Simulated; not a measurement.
Valence configurations of the actinium ion Ac+ (all share [Rn]). Method: Dirac Kohn-Sham, LDA (Slater exchange, Perdew-Wang correlation), spin-unpolarised, spherical densities, point nucleus; open shells are shared between the two j in proportion to 2j + 1; computed with a radial shooting solver on a logarithmic mesh with Libxc functionals. Energies are relative to 7s2; eigenvalues in eV.

valence	E (eV)	e(5f5/2)	e(5f7/2)	e(6d3/2)	e(6d5/2)	e(7p1/2)
7s2	0.000	-	-	-	-	-
6d0.5 7s1.5	0.568	-	-	-8.282	-7.803	-
6d1 7s1	1.186	-	-	-7.903	-7.442	-
7s1.5 7p0.5	1.873	-	-	-	-	-6.657
5f1 7s1	3.692	-4.132	-3.769	-	-	-
7s1 7p1	3.770	-	-	-	-	-6.952
6d0.5 7s0.5 7p1	4.244	-	-	-9.183	-8.677	-6.757
5f1 6d0.5 7s0.5	4.487	-3.749	-3.397	-6.856	-6.467	-
5f1 7s0.5 7p0.5	5.367	-4.649	-4.277	-	-	-5.973
5f2	8.674	-2.963	-2.688	-	-	-

NIST lists [Rn] 7s2 as the ground configuration; this level of theory agrees among the configurations tried. The energies are those of spherical spin-averaged densities, not of single terms.

Timing: 10 timed runs behind this took 0.26 to 0.37 s of wall time each (median 0.29 s), on one thread (processor not recorded).
